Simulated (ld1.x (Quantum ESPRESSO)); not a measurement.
**U (Z = 92): ultrasoft pseudisation with LDA (PZ), scalar-relativistic reference atom.**

| Quantity | Value |
| --- | --- |
| Element | uranium (U) |
| Generator | ld1.x (Quantum ESPRESSO) 7.5 |
| Type | ultrasoft |
| Functional | LDA (PZ) |
| Relativity | scalar-relativistic |
| Frozen core | [Xe] 4f14 5d10 |
| Valence charge | 14 |
| Reference configuration | 5f3 6s2 6p6 6d1 7s1 7p1 |
| Partial waves | 6s (bound): rcut 1.85, rcutus 2.00 bohr; 7s (bound): rcut 1.85, rcutus 2.00 bohr; 6p (bound): rcut 2.55, rcutus 3.25 bohr; 7p (bound): rcut 2.55, rcutus 3.25 bohr; 6d (bound): rcut 2.10, rcutus 2.85 bohr; 6d channel at 2.05 Ry: rcut 2.10, rcutus 2.85 bohr; 5f (bound): rcut 1.70, rcutus 1.95 bohr; 5f channel at 2.95 Ry: rcut 1.70, rcutus 1.95 bohr |
| Local potential | all-electron potential smoothed inside 2.50 bohr (lloc = -1) |
| Core correction | Bessel-smoothed model core, default radius (core density twice the valence density) |
| Augmentation charge | PSQ, radius 1.90 bohr |

All-electron outer shells of the reference configuration (LDA (PZ), scalar-relativistic, ld1.x):

```tsv
shell	level (eV)	outermost node (bohr)	outermost maximum (bohr)
5p	-208.56	0.41	0.71
5d	-100.40	0.43	0.80
6s	-49.49	0.78	1.35
6p	-24.76	0.89	1.61
7s	-5.28	1.74	3.37
5f	-4.86	0.44	1.07
6d	-3.56	1.07	2.38
7p	-1.88	2.20	4.85
```

Calculated quality:

* Configuration tests: test run stopped at test 5 of 9 (negative rho)
* Lowest eigenvalue of the overlap operator: -0.22 (p channel); it is negative, so in a basis up to 400 Ry S is not positive definite and the file is unfit for use
* Density cutoff estimated by the generator: 166 Ry

The ghost test of this file was not conclusive. Its overlap operator is not positive definite in a basis up to 400 Ry (lowest eigenvalue p -0.22), so the file is unfit for use: the generalised eigenproblem breaks down once the basis is large enough, and its test numbers describe a broken file.

Generation and tests took about 3.9 s on one core of a shared server CPU.
